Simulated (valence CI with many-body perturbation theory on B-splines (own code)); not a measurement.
Hyperfine factors and g values of No19+

Calculated by relativistic CI+MBPT: five valence electrons over a frozen Dirac-Fock core [Xe] 4f14 5d10, a basis of 7 s, 7 p, 7 d, 7 f, 4 g, 2 h functions for each j, with the one-electron correlation potential Σ1, the two-electron term Σ2, the three-electron term Σ3, Breit, model QED; selected CI, second order for the rest, scaled by the run's own slope (own B-spline code, finite nucleus).

No measured levels were compared; by estimate terms of the open shell hold to a few per cent of their energy, and close levels can change places; configurations with another count of f electrons can be misplaced by thousands of cm⁻¹. Core correlation moves these levels by up to 21000 cm⁻¹, and in measured spectra 5 to 20 % of such shifts remained as error; rates that hang on mixing are uncertain with them. Among the levels kept, up to 570 cm⁻¹ of a level comes from second order outside the variational space, and about a tenth of that is noise between levels of different J, which matters for small intervals. Only levels of the ground parity were solved; by the run's estimate the other parity begins above the list, which can be wrong where configurations are misplaced.

A/g_I is the dipole constant over the nuclear g factor μ/I (μ in nuclear magnetons, uniformly magnetised nucleus), B/Q the quadrupole constant per barn. Both hold the static response of the core; the bare values leave it out. Large factors of s and p1/2 electrons are usually good to 5 to 10 %; those of open d and f shells near neutrality can be off by tens of per cent, and small factors of p3/2, d and f electrons come from cancelling terms and can be off by a factor of two or in sign, in half-filled shells by more. B is blank for J = 1/2, where it vanishes, and for nearly pure S terms. Energies count from the lowest level.

Levels are named by their leading jj configuration (3d3/2^4 stands for four electrons in 3d with j = 3/2), which in mixed levels can hold well under half, so a name can repeat and another be missing. Letters in brackets count levels of one name in rising energy.

| Level | E (cm⁻¹) | g | A/g_I (MHz) | A/g_I bare | B/Q (MHz/b) | B/Q bare |
| --- | --- | --- | --- | --- | --- | --- |
| (5f5/2^3 6s^2) J=9/2 | 0.0 | 0.789 | 2420 | 2400 | 724 | 615 |
| (5f5/2^3 6s^2) J=3/2 | 18138 | 0.772 | 1310 | 1300 | -369 | -357 |
| (5f5/2^2 5f7/2 6s^2) J=11/2 [a] | 24638 | 0.975 | 1890 | 2170 | 1450 | 1020 |
| (5f5/2^3 6s^2) J=5/2 | 30651 | 0.776 | 2650 | 2510 | 793 | 609 |
| (5f5/2^2 5f7/2 6s^2) J=9/2 [a] | 36596 | 1.009 | 1980 | 2460 | -1400 | -1100 |
| (5f5/2^2 5f7/2 6s^2) J=13/2 | 39922 | 1.051 | 1750 | 2280 | 3330 | 2300 |
| (5f5/2^2 5f7/2 6s^2) J=3/2 [a] | 41492 | 1.371 | 709 | 1770 | -992 | -845 |
| (5f5/2^2 5f7/2 6s^2) J=5/2 [a] | 42158 | 0.962 | 1880 | 2030 | -2800 | -2130 |
| (5f5/2^2 5f7/2 6s^2) J=7/2 [a] | 44127 | 1.015 | 2020 | 2470 | -3030 | -2290 |
| (5f5/2^2 5f7/2 6s^2) J=15/2 | 50710 | 1.087 | 1610 | 2290 | 5730 | 3930 |
| (5f5/2^2 5f7/2 6s^2) J=7/2 [b] | 51130 | 1.066 | 1630 | 1980 | 1750 | 1190 |
| (5f5/2^2 5f7/2 6s^2) J=11/2 [b] | 57883 | 1.071 | 1610 | 2120 | 2030 | 1280 |
| (5f5/2^2 5f7/2 6s^2) J=3/2 [b] | 58368 | 1.046 | 1540 | 2140 | 590 | 544 |
| (5f5/2^2 5f7/2 6s^2) J=1/2 | 58810 | 0.304 | 4180 | 4550 |  |  |
| (5f5/2^2 5f7/2 6s^2) J=5/2 [b] | 58901 | 1.143 | 1820 | 2600 | 2500 | 1880 |
| (5f5/2^2 5f7/2 6s^2) J=9/2 [b] | 61208 | 1.147 | 1610 | 2230 | 1540 | 947 |
| (5f5/2 5f7/2^2 6s^2) J=13/2 [a] | 61290 | 1.002 | 1940 | 2120 | 4220 | 3120 |
| (5f5/2 5f7/2^2 6s^2) J=9/2 [a] | 69867 | 1.074 | 1820 | 2340 | -1420 | -1040 |
| (5f5/2 5f7/2^2 6s^2) J=7/2 [a] | 71569 | 1.046 | 1510 | 1740 | -2720 | -1980 |
| (5f5/2 5f7/2^2 6s^2) J=15/2 | 71799 | 1.060 | 1660 | 2050 | 6280 | 4470 |
| (5f5/2 5f7/2^2 6s^2) J=11/2 [a] | 74181 | 1.062 | 1560 | 1850 | 1440 | 968 |
| (5f5/2 5f7/2^2 6s^2) J=3/2 [a] | 74267 | 1.240 | 1340 | 1710 | -324 | -154 |
| (5f5/2 5f7/2^2 6s^2) J=5/2 [a] | 80430 | 1.178 | 2040 | 2570 | -3170 | -2360 |
| (5f5/2 5f7/2^2 6s^2) J=9/2 [b] | 82592 | 0.964 | 13200 | 12800 | 2320 | 1640 |
| (5f5/2 5f7/2^2 6s^2) J=1/2 | 84566 | 0.356 | 10600 | 9790 |  |  |
| (5f5/2 5f7/2^2 6s^2) J=11/2 [b] | 85078 | 1.128 | 1740 | 2370 | 722 | 451 |
| (5f5/2 5f7/2^2 6s^2) J=7/2 [b] | 85389 | 1.354 | 711 | 1810 | 5050 | 3520 |
| (5f5/2^2 6s^2 6p1/2) J=9/2 | 86576 | 0.901 | 20300 | 19500 | 3290 | 2480 |
| (5f5/2 5f7/2^2 6s^2) J=13/2 [b] | 88833 | 1.060 | 2020 | 2460 | 3780 | 2830 |
| (5f5/2 5f7/2^2 6s^2) J=3/2 [b] | 90015 | 1.021 | -1530 | -962 | 2410 | 1720 |
| (5f5/2 5f7/2^2 6s^2) J=17/2 | 92589 | 1.057 | 1670 | 2070 | 10200 | 7340 |
| (5f5/2 5f7/2^2 6s^2) J=5/2 [b] | 94353 | 0.959 | 13900 | 13800 | -91.2 | 28.3 |
| (5f5/2^2 6s^2 6p1/2) J=7/2 | 98956 | 0.870 | -23700 | -22100 | 1020 | 403 |
| (5f7/2^3 6s^2) J=15/2 | 99834 | 1.056 | 1660 | 1810 | 5860 | 4280 |
| (5f7/2^3 6s^2) J=9/2 | 100560 | 1.125 | 1950 | 2360 | -1180 | -801 |
| (5f5/2^2 6s^2 6p1/2) J=5/2 | 101230 | 0.793 | 43400 | 41300 | 335 | 649 |
| (5f5/2^2 5f7/2 6s^2) J=7/2 [c] | 110020 | 1.047 | 1340 | 1270 | 7290 | 5350 |
| (5f5/2^2 6s^2 6p1/2) J=3/2 | 110900 | 0.817 | -37700 | -35900 | -1230 | -767 |
| (5f7/2^3 6s^2) J=3/2 | 113100 | 1.020 | -6090 | -5590 | -2780 | -2010 |
| (5f7/2^3 6s^2) J=11/2 | 113270 | 1.099 | 1240 | 1590 | 1270 | 953 |

Cost: the calculation behind this took 15 min (wall time) on one thread of Intel Xeon at 2.3 GHz. The host was shared with other jobs, which can slow a run.
